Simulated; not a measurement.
C₄F₉O₃S−, SMILES `O=S(=O)([O-])C(F)(F)C(F)(F)C(F)(F)C(F)(F)F` from Hartree–Fock to CCSD(T)

Z-matrix (Å, degrees):
```
S
O 1 1.446
O 1 1.444 2 115.6
O 1 1.446 2 115.5 3 -139.7
C 1 1.860 2 102.4 3 109.5
C 5 1.556 1 118.3 2 68.3
F 5 1.350 1 109.9 2 -55.0
F 5 1.353 1 109.5 2 -172.4
F 6 1.337 5 109.8 1 68.1
F 6 1.361 5 107.0 1 -175.9
C 6 1.555 5 117.9 1 -55.9
F 11 1.332 6 109.9 5 78.9
F 11 1.338 6 111.0 5 -43.0
C 11 1.560 6 113.4 5 -162.1
F 14 1.334 11 108.7 6 -169.1
F 14 1.329 11 112.0 6 72.2
F 14 1.330 11 111.8 6 -50.0
```

Total charge -1; spin multiplicity 1. Geometry: relaxed with PBE0-D4/def2-TZVPD. It is one conformer, not always the lowest. Frozen core, restricted reference, the Gaussian-basis code of the program. CBS rows extrapolate triple and quadruple zeta; past MP2 they add the triple-zeta difference.

| basis | HF (Eh) | MP2 corr. | CCSD corr. | (T) | CCSD(T) total |
| --- | --- | --- | --- | --- | --- |
| def2-SVPD | -1667.45123 | -3.00804 | -3.03340 | -0.09387 | -1670.57850 |
| def2-TZVPPD | -1669.15112 | -3.77550 | -3.77121 | -0.14328 | -1673.06561 |
| def2-QZVPPD | -1669.21529 | -4.08999 | – | – | – |
| CBS(def2) | -1669.22413 | -4.32294 | -4.31864 | as TZ | -1673.68605 |

Wall-clock times of runs on this molecule (17 atoms): PBE0-D4/def2-SVPD single point, 1.9 s; PBE0-D4/def2-TZVPPD single point, 2.5 s; PBE0-D4/def2-QZVPPD single point, 4.3 s; PBE0-D4/def2-TZVPD relaxation, 25 s; CCSD(T)/def2-SVPD single point, 33 s; CCSD(T)/def2-TZVPPD single point, 10 min. They ran on one NVIDIA H100 GPU, with 11 threads (processor not recorded). The program was a development build.
